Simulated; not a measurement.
Values are calculated unless marked as measured or tabulated.
Question: The rutherfordium ion Rf3+, 101 electrons, occupied as [Rn] 5f14 7s0.5 6f0.5 (fractional occupations, a model configuration). Code: a radial shooting solver on a logarithmic mesh with Libxc functionals. Model: Dirac Kohn-Sham, LDA (Slater exchange, Perdew-Wang correlation), spin-unpolarised, spherical densities, point nucleus; open shells fill j = l - 1/2 first. Some entries of the table are withheld. Estimate them.

orbital,occ.,eigenvalue (hartree),r(max) (bohr),<r^2> (bohr^2)
1s1/2,2,-5795.424,0.006313,0.0001801
2s1/2,2,-1137.895,0.03965,0.002598
2p1/2,2,-1100.636,0.02711,0.001735
2p3/2,4,-835.9362,0.03778,0.002889
3s1/2,2,-298.7652,0.1131,0.01699
3p1/2,2,-282.0138,0.1038,0.01506
3p3/2,4,-219.0846,0.1247,0.02107
3d3/2,4,-194.2397,0.09486,0.01555
3d5/2,6,-182.5796,0.1002,0.01711
4s1/2,2,-82.17322,0.2506,0.07703
4p1/2,2,-74.40770,0.2456,0.07572
4p3/2,4,-57.01621,0.2848,0.1009
4d3/2,4,-45.22735,0.2709,0.09723
4d5/2,6,-42.22813,0.2815,0.1047
4f5/2,6,-26.68161,0.2328,(1)
4f7/2,8,-25.82918,0.2373,(2)
5s1/2,2,-20.32970,0.5052,0.3081
5p1/2,2,-17.05876,0.5139,0.3260
5p3/2,4,-12.36906,0.5905,0.4352
5d3/2,4,-7.70656,0.6196,(3)
5d5/2,6,-7.02472,0.6430,(4)
6s1/2,2,-3.95220,1.046,1.445
6p1/2,2,-2.93432,1.123,1.751
6p3/2,4,-2.15581,1.336,2.528
5f5/2,6,-1.80295,0.7357,1.017
5f7/2,8,-1.69219,0.7516,1.082
7s1/2,0.5,-1.08176,2.441,7.921
6f5/2,0.5,-0.41027,3.857,21.57
6f7/2,0,-0.40757,3.907,22.00

Answer: 
(1) 4f5/2 <r^2> (bohr^2): 0.09265
(2) 4f7/2 <r^2> (bohr^2): 0.09601
(3) 5d3/2 <r^2> (bohr^2): 0.5147
(4) 5d5/2 <r^2> (bohr^2): 0.5582

Timing: the run behind this needed 0.24 s on one thread (processor not recorded).
